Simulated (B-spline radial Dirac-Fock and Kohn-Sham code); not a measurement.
3d3/2 emission of Lr⁷⁺

System: the Lr⁷⁺ ion, configuration [Rn] 5f10.

Input of the calculation (task.json; shells as n, l, electrons):

```json
{"items": [{
  "Z": 103,
  "q": 7,
  "cfg": [[1, 0, 2], [2, 0, 2], [2, 1, 6], [3, 0, 2], [3, 1, 6], [3, 2, 10], [4, 0, 2], [4, 1, 6], [4, 2, 10], [4, 3, 14], [5, 0, 2], [5, 1, 6], [5, 2, 10], [5, 3, 10], [6, 0, 2], [6, 1, 6]],
  "A": 266,
  "rrms": 5.9465,
  "do": ["binding", "quiet", "decay"],
  "holes": ["K", "L1", "L2", "L3", "M1", "M2", "M3", "M4", "M5", "N1", "N2", "N3", "N4", "N5", "N6", "N7"]
}]}
```

Run with: `python xray_run.py task.json out`

Method: independent-particle radiative and Coulomb Auger rates from relativistic LDA hole-state orbitals, with Dirac-Fock energies. Computed with an atomic code on a B-spline grid.

```csv
line,multipole,energy (eV),rate (s⁻¹),share (%)
M4-N2,E1,3206.1,2.32e+13,3.98
M4-N3,E1,3653.0,1.70e+12,0.292
M4-N6,E1,4499.3,4.99e+14,85.5
M4-O2,E1,4752.6,5.86e+12,1.00
M4-O3,E1,4870.4,4.38e+11,0.0750
M4-P2,E1,5154.6,1.24e+12,0.212
M4-O6,E1,5177.1,5.17e+13,8.85
```

The listed lines hold 99.9 % of the radiative rate. The radiative width is 0.384 eV in the length form and 0.387 eV in the velocity form; the two differ because the transition energies are not eigenvalue differences of the potential that gave the orbitals.
